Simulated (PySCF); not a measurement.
C₃H₅FO₂, SMILES C[C@H](F)C(=O)O. Heavy atoms are numbered as in [CH3:1][C@H:2]([F:3])[C:4](=[O:5])[OH:6]. Hydrogens are named by the atom that carries them.

Coordinates come from a PBE0-D3(BJ)/def2-SVP optimisation. One conformer was computed; it need not be the lowest.

Calculation: M06-2X/def2-TZVP (PySCF).

ESP charges are fitted to the potential on shells at 1.4 to 2.0 van der Waals radii. Atomic charges (e), one atom of each kind:

```json
[
 {"atom": "C1 (CH3)", "ESP fit": "-0.50", "Löwdin": "-0.28", "Mulliken": "-0.44"},
 {"atom": "C2 (CH)", "ESP fit": "0.40", "Löwdin": "-0.34", "Mulliken": "0.10"},
 {"atom": "F3", "ESP fit": "[?]", "Löwdin": "0.13", "Mulliken": "-0.21"},
 {"atom": "C4", "ESP fit": "[?]", "Löwdin": "-0.51", "Mulliken": "0.31"},
 {"atom": "O5", "ESP fit": "-0.53", "Löwdin": "0.10", "Mulliken": "-0.33"},
 {"atom": "O6 (OH)", "ESP fit": "-0.56", "Löwdin": "0.12", "Mulliken": "-0.37"},
 {"atom": "H on C1", "ESP fit": "[?]", "Löwdin": "0.13", "Mulliken": "0.15"},
 {"atom": "H on C2", "ESP fit": "0.03", "Löwdin": "0.16", "Mulliken": "0.13"},
 {"atom": "H on O6", "ESP fit": "[?]", "Löwdin": "0.21", "Mulliken": "0.34"}
]
```

Q: Complete the blanks. (The exact figures need the calculation; the answer reports its results.)

A: 
- F3, ESP fit: -0.27
- C4, ESP fit: 0.54
- H on C1, ESP fit: 0.16
- H on O6, ESP fit: 0.45

Q: Give the Mayer and Wiberg (Löwdin basis) orders of the bonds. (Estimate from the structure and the level; the computed values follow.)

A: 
| bond | Mayer | Wiberg |
|---|---|---|
| C1–C2 | 0.98 | 1.27 |
| C2–F3 | 1.01 | 1.65 |
| C2–C4 | 0.94 | 1.10 |
| C4–O5 | 2.02 | 2.68 |
| C4–O6 | 1.23 | 1.82 |
